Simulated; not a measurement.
## Two structures, one formula

The two ends of one reaction step of CH4O2Zn, singlet (PBE0-D4/def2-TZVP).

A:

Zn1  (0.438, -0.834, 0.879)
O2  (-0.333, -0.542, -0.679)
C3  (-0.726, 0.707, -1.175)
H4  (-1.471, 1.204, -0.538)
O5  (1.101, -1.273, 2.456)
H6  (-1.183, 0.561, -2.160)
H7  (0.117, 1.399, -1.304)
H8  (2.057, -1.224, 2.521)
(Å)

B:

```json
{"atom": "Zn1", "x (Å)": "-0.3436", "y (Å)": "-0.1092", "z (Å)": "1.4378"}
{"atom": "O2", "x (Å)": "0.5172", "y (Å)": "-0.1125", "z (Å)": "-0.8264"}
{"atom": "C3", "x (Å)": "-0.1768", "y (Å)": "0.4394", "z (Å)": "-1.6393"}
{"atom": "H4", "x (Å)": "-1.6087", "y (Å)": "0.6698", "z (Å)": "1.0592"}
{"atom": "O5", "x (Å)": "0.9495", "y (Å)": "-1.0035", "z (Å)": "2.2922"}
{"atom": "H6", "x (Å)": "-1.1346", "y (Å)": "0.9078", "z (Å)": "-1.3526"}
{"atom": "H7", "x (Å)": "0.1260", "y (Å)": "0.4931", "z (Å)": "-2.6988"}
{"atom": "H8", "x (Å)": "1.6710", "y (Å)": "-1.2849", "z (Å)": "1.7278"}
```

Basis: def2-TZVPP; cores frozen in the correlated methods. The 3s and 3p shells of Cu and Zn are frozen; filled d shells are correlated. B3LYP uses VWN-RPA correlation.

Question: Which structure is lower at CCSD(T), and by how much? (An estimate is asked for; the value comes from the calculation.)

Answer: Computed: A, by 87.7 kJ/mol (electronic energy, against the other). By their contacts, A is CH₄O₂Zn ([CH3][O][Zn][OH]) and B is a complex of ZnH₂O ([OH][ZnH]) + CH₂O ([CH2][O]).

All methods give the same order:

| method | E(B) − E(A) (kJ/mol) |
| --- | --- |
| SPW92 | 109.7 |
| PBE-D4 | 89.8 |
| BLYP-D4 | 76.7 |
| r2SCAN-D4 | 93.4 |
| B97M-V | 82.4 |
| PBE0-D4 | 97.0 |
| B3LYP-D4 | 84.0 |
| r2SCAN0-D4 | 98.1 |
| BHLYP-D4 | 90.1 |
| CAM-B3LYP-D4 | 90.3 |
| wB97X-V | 92.0 |
| wB97M-V | 84.2 |
| B2PLYP | 89.5 |
| PBE-QIDH | 103.6 |
| RPA on PBE | 80.8 |
| HF | 74.4 |
| MP2 | 100.3 |
| CCSD | 89.6 |
| CCSD(T) | 87.7 |

The T1 diagnostic stays at or below 0.018.

Labels in which every atom is bracketed show which atoms are joined, not bond orders.

For scale, one of the runs: CCSD(T)/def2-TZVPP, 213 basis functions, launched by `dft run in.yaml --threads 4 --pin off --events-out ev --progress --plain --max-ram 9574MiB`. Time: 52 s of wall clock on 4 CPU threads of a Oxide Virtual Turin-like; the host was shared. Peak host memory: 3.2 GiB.
